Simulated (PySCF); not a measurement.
Hs⁷²⁺: ionisation energy

Hs⁷²⁺ [Kr] (1S) → Hs⁷³⁺ [Ar] 3d10 4s2 4p5 (2P), as a difference of total energies. Calculation: PySCF 2.14, in an even-tempered Gaussian basis (17 s from 14 bohr⁻², ratio 2.5; 14 p from 18 bohr⁻², ratio 2.5; 7 d from 31 bohr⁻², ratio 2.5; 4 f from 85 bohr⁻², ratio 2.7; 4 g from 130 bohr⁻², ratio 2.7); scalar relativity by spin-free X2C-1e. Correlated levels: outer shells: [Ne] frozen; virtual orbitals above 40 to 60 times the deepest correlated orbital energy dropped. The calculations carry no spin-orbit coupling.

```tsv
method	ionisation energy (eV)
UHF	5900.1
LDA	5901.6
PBE	5901.0
PBE0	5901.3
r2SCAN	5902.3
B2PLYP	5901.6
PBEsol	5900.8
MP2 (outer shells)	5902.0
SCS-MP2 (outer shells)	5901.7
```

A first-order spin-orbit estimate (lowest level to lowest level, LS coupling) adds -207.6 eV.

Breit and QED terms and the two-electron picture change are absent.

For comparison: 5700 ± 70 eV (theoretical estimate listed by NIST; NIST Atomic Spectra Database, ionization energies).
